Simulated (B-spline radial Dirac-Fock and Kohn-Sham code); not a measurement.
## L2 emission of Th⁴⁺

System: thorium as Th⁴⁺, [Xe] 4f14 5d10 6s2 6p6, inside a Watson sphere of charge -4 and radius 2.4 Å (a model of the Madelung potential; inside it an electron's potential energy is raised by 24.0 eV).

Method: independent-particle radiative and Coulomb Auger rates from relativistic LDA hole-state orbitals, with Dirac-Fock energies. Computed with a radial finite-basis atomic code.

```
 line  multipole  energy (eV)  width (meV)  share (%)
L2-M1         E1      14501.3         79.0       2.08
L2-M3         E2      15639.1         3.90      0.103
L2-M4         E1      16199.7         2910       76.8
L2-N1         E1      18356.6         21.4      0.564
L2-N3         E2      18719.2         1.16     0.0305
L2-N4         E1      18974.0          642       16.9
L2-N6         E2      19348.1         3.79     0.0999
L2-O1         E1      19394.9         5.43      0.143
L2-O4         E1      19599.1          122       3.22
L2-P1         E1      19649.7         1.20     0.0316
```

The listed lines hold 100.0 % of the radiative rate. The radiative width is 3.79 eV in the length form and 3.88 eV in the velocity form; the two differ because the transition energies are not eigenvalue differences of the potential that gave the orbitals.
